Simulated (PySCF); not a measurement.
Cr (SMILES [Cr]), septet.

Input for PySCF:
```python
from pyscf import gto, scf, dft

mol = gto.M(
    atom='''
Cr    0.000000    0.000000    0.000000
''',
    basis='aug-cc-pvdz',
    charge=0,
    spin=6,
    verbose=4,
)

mf = dft.UKS(mol)
mf.xc = 'pbe0'
mf.disp = 'd3bj'
mf.kernel()
```

Question: What does this run give for the number of basis functions, total energy?

Answer: 
```yaml
number_of_basis_functions: 59
total_energy: -1044.2437 hartree
```
